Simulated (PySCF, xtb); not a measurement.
Al2(mu-H)2(H)4 (Al2H6), SMILES [AlH3].[AlH3] (of the two monomers; the molecule is their bridged dimer), neutral, multiplicity 1.

Harmonic wavenumbers (cm⁻¹) from GFN2-xTB (xtb 6.7.1) at its own minimum, in rising order: 223, 299, 340, 347, 368, 408, 690, 711, 726, 816, 834, 889, 989, 1146, 1717, 1727, 1767, 1772.

### Question
What does PBE0-D3(BJ)/def2-TZVP run with PySCF give at its own minimum? (Estimate from the structure and the level; the computed values follow.)

### Answer
199, 377, 416, 461, 482, 624, 700, 737, 742, 821, 1304, 1412, 1478, 1525, 1950, 1956, 1966, 1973. Paired by order, the mean absolute difference is 189 cm⁻¹ and the zero-point energies are 22.5 and 27.3 kcal/mol.
